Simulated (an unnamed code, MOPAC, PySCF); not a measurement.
C70 fullerene (D5h), neutral singlet in the gas phase. The geometry has D5h symmetry (within 0.05 Å) and had no frequency check at the DFT level, so a distortion to lower symmetry isn't ruled out.

Cartesian coordinates (Å):
```xyz
70

C     -3.9469    -0.0385     1.2247
C     -3.9467     1.1538     0.4151
C     -3.9465     0.7522    -0.9691
C     -3.2003     1.4711    -1.8951
C     -2.4255     2.6078    -1.4762
C     -2.4257     2.9928    -0.1492
C     -3.2006     2.2567     0.8128
C     -2.4261     2.2097     2.0235
C     -2.4264     1.0665     2.7997
C     -3.2012    -0.0759     2.3967
C     -2.4266    -1.2418     2.7263
C     -1.1962    -0.8183     3.3409
C     -1.1960     0.6045     3.3862
C     -0.0004     1.3455     3.2730
C      1.1951     0.6043     3.3866
C      2.4257     1.0659     2.8005
C      2.4260     2.2091     2.0243
C      3.2009     2.2560     0.8138
C      3.9468     1.1529     0.4164
C      3.9465    -0.0395     1.2260
C      3.9465    -1.1779     0.3422
C      3.9468    -0.6892    -1.0136
C      3.9470     0.7513    -0.9678
C      3.2012     1.4704    -1.8941
C      2.4266     0.7830    -2.8917
C      2.4265    -0.5981    -2.9356
C      3.2009    -1.3477    -1.9837
C      2.4260    -2.5088    -1.6382
C      2.4258    -2.9773    -0.3383
C      3.2004    -2.3039     0.6688
C      2.4255    -2.3339     1.8797
C      1.1949    -3.0340     1.6215
C     -0.0007    -2.6971     2.2911
C     -1.1962    -3.0337     1.6211
C     -2.4266    -2.3333     1.8789
C     -3.2011    -2.3031     0.6677
C     -3.9469    -1.1770     0.3409
C     -3.9467    -0.6883    -1.0149
C     -3.2006    -1.3470    -1.9847
C     -2.4261    -2.5082    -1.6390
C     -2.4263    -2.9768    -0.3391
C     -1.1960    -3.4304     0.2539
C     -0.0003    -3.5044    -0.4920
C      1.1951    -3.4306     0.2543
C     -0.0001    -3.0124    -1.8571
C      1.1956    -2.4796    -2.3842
C      1.1959    -1.3019    -3.1839
C      0.0005    -0.6150    -3.4850
C     -1.1952    -1.3016    -3.1843
C     -1.1955    -2.4793    -2.3846
C     -2.4257    -0.5976    -2.9364
C     -2.4255     0.7835    -2.8925
C     -1.1949     1.5016    -3.0951
C     -1.1949     2.6261    -2.2221
C      0.0006     3.1243    -1.6618
C      1.1962     2.6259    -2.2218
C      2.4266     2.6073    -1.4755
C      2.4264     2.9923    -0.1484
C      1.1959     3.4073     0.4718
C      0.0005     3.5286    -0.2683
C     -1.1952     3.4076     0.4714
C     -1.1955     2.9248     1.8107
C     -0.0001     2.5460     2.4579
C      1.1956     2.9245     1.8110
C      1.1962     1.5013    -3.0947
C      0.0006     0.8353    -3.4388
C     -0.0007    -1.5509     3.1809
C      1.1949    -0.8186     3.3413
C      2.4255    -1.2424     2.7271
C      3.2004    -0.0766     2.3978
```
Charge 0, spin multiplicity 1.

All levels are single points at this geometry (GFN2-xTB); Pople sets use spherical d functions. Orbital energies aren't observables, and empty levels follow the basis.

PM6 in MOPAC gives HOMO (eV) = -9.17.

Question: Estimate the HOMO (eV) from each of these levels: B3LYP-D3(BJ)/def2-SVP in the unnamed code; PBE-D3(BJ)/def2-SVP in the unnamed code; HF/STO-3G in PySCF; AM1 in MOPAC; PM3 in MOPAC.

Answer: 
| level | HOMO (eV) |
|---|---|
| B3LYP-D3(BJ)/def2-SVP in the unnamed code | -6.23 |
| PBE-D3(BJ)/def2-SVP in the unnamed code | -5.77 |
| HF/STO-3G in PySCF | -4.93 |
| AM1 in MOPAC | -9.13 |
| PM3 in MOPAC | -8.95 |
